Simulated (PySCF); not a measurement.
## LrH3(H2O) at several levels of theory

Computed with PySCF 2.14.0 (density fitting, no spin-orbit coupling) at the geometry relaxed with PBE0:

```xyz
7
LrH3(H2O) (singlet)
Lr    0.0828   -0.0954    0.0843
H     0.8406    1.5530    0.8687
H    -0.9848   -1.2313    1.2864
H     1.2134   -1.0357   -1.2248
O    -1.2520    1.2949   -1.2793
H    -1.0896    2.2355   -1.1103
H    -1.5050    1.2037   -2.2076
```

| level | basis | state | HOMO (eV) | gap (eV) | charge on Lr1 (e) | population of f-type functions on Lr1 (core shells left out) | dipole about the centre of mass (D) | largest force component (eV/Å) |
| --- | --- | --- | --- | --- | --- | --- | --- | --- |
| PBE0 | Lr Stuttgart RSC 1997 with ECP60, H def2-SVP, O def2-SVP | singlet | -6.32 | 5.38 | 0.46 | 14.03 | 6.28 | 0.01 |
| PBE0 | Lr Stuttgart RSC 1997 with ECP60, H def2-TZVP, O def2-TZVP | singlet | -6.36 | 5.20 | 0.67 | 14.00 | 6.16 | 0.24 |

Charges are Mulliken's, which hang on the basis. The relaxation used the grid (50, 194), these runs (75, 302) or, all-electron (x2c bases, spin-free X2C Hamiltonian), (99, 590).

A further run in the first row's basis gives HOMO (eV) -5.41, gap (eV) 4.37, charge on Lr1 (e) 0.44, population of f-type functions on Lr1 (core shells left out) 14.03, dipole about the centre of mass (D) 6.27, largest force component (eV/Å) 0.21. Which level was it?
A. r2SCAN
B. HF

A. The others give HOMO -9.21 eV (HF).

In the first row's basis the gap widens with exact exchange: 4.4 eV for r2SCAN (none); 5.4 eV for PBE0 (a fixed share); 9.8 eV for Hartree–Fock (rising or full at long range).

No frequency check is given that shows the relaxed geometry to be a minimum. No other spin state of this charge was computed.

Run times: 4 timed runs behind this (inputs of 7 atoms) took 5.6 to 35 s of wall time each, on 2 threads of Intel Xeon Platinum 8488C (Sapphire Rapids). The hosts were shared with other jobs.
